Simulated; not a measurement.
Reactions of `CC(C)[Te]B(O)O`.

Computed with an electronic-structure code on PBE0-D4/def2-TZVP structures; ΔE is electronic, products minus reactants. CCSD(T)/CBS adds triple-zeta CCSD(T) − MP2 to the extrapolated MP2 energy (def2 sets, frozen cores). This one scheme is used for every species. DFT in def2-TZVPP. def2 core potentials past Kr. For Br, Ge, Se, Sn, Te outer-core shells are correlated without core-valence functions, which leaves a few kJ/mol of doubt a bond. Scalar relativity is left out up to krypton. One conformer a species, not always the lowest.

```tsv
reaction	CCSD(T)/CBS(def2) (eV)
`CC(C)[Te]B(O)O` + `C[SiH2]SS` → `C[SiH2]SSC` + `CC[Te]B(O)O`	?
`CC(C)[Te]B(O)O` + H₂S → `CC(C)S` + `OB(O)[TeH]`	0.25
`CC(C)[Te]B(O)O` + `[OH][Sn][Cl]` → `CC(C)[O][Sn][Cl]` + `OB(O)[TeH]`	0.43
`CC(C)[Te]B(O)O` + `CBBO` → `CBBOC` + `CC[Te]B(O)O`	0.60
`CC(C)[Te]B(O)O` + `O[SiH](O)[SiH3]` → `CO[SiH](O)[SiH3]` + `CC[Te]B(O)O`	0.66
`CC(C)[Te]B(O)O` + `CC[SeH]` → `CC[Se]B(O)O` + `CC(C)[TeH]`	-0.15
`CC(C)[Te]B(O)O` + CH₄ → `CB(O)O` + `CC(C)[TeH]`	0.56
`CC(C)[Te]B(O)O` + `[OH][GeH3]` → `OB(O)[O][GeH3]` + `CC(C)[TeH]`	?
`CC(C)[Te]B(O)O` + `O[SiH](Br)O[SiH3]` → `C[Si](O)(Br)O[SiH3]` + `CC[Te]B(O)O`	-0.51
`CC(C)[Te]B(O)O` + `OB(O)O` → `OB(O)OB(O)O` + `CC(C)[TeH]`	?
```

Task: Fill in the missing values. (Estimate.)

Result: Computed: `CC(C)[Te]B(O)O` + `C[SiH2]SS` → `C[SiH2]SSC` + `CC[Te]B(O)O`: +0.03 eV; `CC(C)[Te]B(O)O` + `[OH][GeH3]` → `OB(O)[O][GeH3]` + `CC(C)[TeH]`: -0.94 eV; `CC(C)[Te]B(O)O` + `OB(O)O` → `OB(O)OB(O)O` + `CC(C)[TeH]`: -0.73 eV.

Largest T1 diagnostic: 0.017, for `[OH][Sn][Cl]`.

Wall-clock times of runs on species here (3 to 16 atoms): PBE0-D4/def2-TZVPP single point (24 runs), 0.25 to 14 s each on 2 to 4 threads, plus one NVIDIA H100 GPU for 6 of the runs; PBE0-D4/def2-TZVP vibrational analysis (19 runs), 1.7 s to 4.1 min each on 2 to 4 threads, plus one NVIDIA H100 GPU for 3 of the runs. They ran on various AMD EPYC, Arm Neoverse and Intel Xeon processors (where recorded). Some hosts and some GPUs were shared with other jobs. The program was a development build.
